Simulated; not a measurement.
The numbers below are computed, except where a source is named.
Task: Ionisation of Md2+, [Rn] 5f13, to Md3+, [Rn] 5f12, under several functionals. Scalar-relativistic Kohn-Sham, spin-polarised, spherical densities, finite nucleus; open shells are filled with parallel spins first (spin-orbit coupling, left out, can overturn this in heavy ions); a radial shooting solver on a logarithmic mesh with Libxc functionals. The NIST Atomic Spectra Database gives 24.3 eV (semi-empirical). Rank these functionals by the error of their Delta-SCF ionisation energy: r2SCAN; TASK exchange with Perdew-Wang LDA correlation; BP86; SOGGA; OLYP; exchange-only LDA; PBEsol.

Result: From best to worst: exchange-only LDA 26.061 eV (+1.761); TASK exchange with Perdew-Wang LDA correlation 26.969 eV (+2.669); r2SCAN 27.346 eV (+3.046); SOGGA 27.438 eV (+3.138); PBEsol 27.544 eV (+3.244); BP86 27.603 eV (+3.303); OLYP 27.744 eV (+3.444). Open shells are spherical and high-spin; term and fine-structure splittings are not resolved. Spin-orbit splitting is averaged out at the scalar-relativistic level.

Cost: 14 timed runs behind this took 0.32 to 0.35 s of wall time each (median 0.33 s), on one thread (processor not recorded).
